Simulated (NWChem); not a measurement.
AlH₃SF₂; SMILES of its parts S.[F][AlH][F]

```xyz
7

Al    -0.4916     0.7997     0.0000
H     -2.0549     0.9667     0.0000
F      0.3744     1.0583     1.4111
F      0.3744     1.0583    -1.4111
S     -0.0061    -1.7115     0.0000
H      0.9017    -1.5143     0.9841
H      0.9017    -1.5143    -0.9841
```
Atoms are numbered in this order, from 1.

Results from NWChem. Pople sets run with spherical d functions. Geometry: optimised at PBE0/def2-SVP. Hybrids' shares of exact exchange are those that their runs print; pure functionals count as 0. The functionals differ in more than this share.

| row | share of exact exchange | orbital gap (eV) |
|---|---|---|
| PBE/6-31G* | 0.00 | 5.60 |
| PW91/6-31G* | 0.00 | 5.62 |
| B3LYP/6-31G* | 0.20 | 7.57 |
| B97-2/6-31G* | 0.21 | 7.75 |
| BHandHLYP/6-31G* | 0.50 | 10.45 |
| Hartree-Fock/6-31G* | 1.00 | withheld |

Problem. Fit a straight line of the last column on the one before it, predict the withheld value, and compare with the run.

Solution. 
1. Means of the 5 shown rows: x = 0.182, y = 7.398. Slope Σ(x − x̄)(y − ȳ)/Σ(x − x̄)² = 1.634/0.1685 = 9.700; intercept 5.633.
2. The shown rows scatter about the line by 0.042 (root mean square); the largest residual is +0.08, at B97-2/6-31G*.
3. At x = 1.00 (Hartree-Fock/6-31G*; beyond the shown range) the line gives 15.33.
4. The run gives 15.09, -0.24 from the line, 5.7 times the scatter.
